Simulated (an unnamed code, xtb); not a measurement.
One start relaxed at several levels (xtb for GFN2-xTB, else the unnamed code in def2-TZVP; the unnamed code runs restricted): CH8OSi2 (intended: SMILES CO[SiH2][SiH3]), force-field geometry of the drawing.

```xyz
12

C     -0.0888    -0.4917     1.8627
O     -0.9048    -0.9175     0.8002
Si     0.0068    -0.8356    -0.6701
Si    -0.0323     1.2505    -1.4712
H      0.7854    -1.1673     1.9998
H     -0.6835    -0.5315     2.7984
H      0.2417     0.5630     1.7282
H     -0.6016    -1.7336    -1.6625
H      1.4001    -1.2554    -0.4486
H      0.5869     2.1599    -0.4956
H      0.7158     1.3025    -2.7358
H     -1.4258     1.6566    -1.7056
```
Charge 0, spin multiplicity 1.

Bonds are judged by distance (1.2 times the sum of covalent radii, 1.32 for bridging hydrogen, 1.5 where pieces are held stiffly; atoms across a flat four-ring of two O, N, S or halogen bridges, and doubly bridged s-block atoms, are not joined).

```json
[
 {"level": "GFN2-xTB", "first stationary point": "minimum", "lowering from it (kcal/mol)": "0.0", "final structure": "same bonds", "point group": "C1", "C–O bonds (Å)": "1.390", "O–Si bonds (Å)": "1.629", "Si–Si bonds (Å)": "2.308", "lowest mode (cm⁻¹)": "41", "rough cost (core-s, shared machine)": "-"},
 {"level": "PBE", "first stationary point": "minimum", "lowering from it (kcal/mol)": "0.0", "final structure": "same bonds", "point group": "C1", "C–O bonds (Å)": "1.425", "O–Si bonds (Å)": "1.667", "Si–Si bonds (Å)": "2.362", "lowest mode (cm⁻¹)": "62", "rough cost (core-s, shared machine)": "300"},
 {"level": "B3LYP (VWN5)", "first stationary point": "minimum", "lowering from it (kcal/mol)": "0.0", "final structure": "same bonds", "point group": "C1", "C–O bonds (Å)": "…", "O–Si bonds (Å)": "…", "Si–Si bonds (Å)": "2.362", "lowest mode (cm⁻¹)": "63", "rough cost (core-s, shared machine)": "500"}
]
```

Question: Estimate the withheld B3LYP (VWN5) entries.

Answer: 
- B3LYP (VWN5), C–O bonds (Å): 1.419
- B3LYP (VWN5), O–Si bonds (Å): 1.652

GFN2-xTB: Another start of this set ends 1.01 kcal/mol lower at this level (same bonds; that end against this one: sorted bond angles differing by up to 12°; C–O–Si–Si torsions 180° against 54°; Cs).
PBE: Another start of this set ends 0.29 kcal/mol lower at this level (same bonds; that end against this one: another conformation, C–O–Si–Si torsions 180° against 65°; Cs).
B3LYP (VWN5): Another start of this set ends 0.60 kcal/mol lower at this level (same bonds; that end against this one: another conformation, C–O–Si–Si torsions 180° against 68°; Cs).
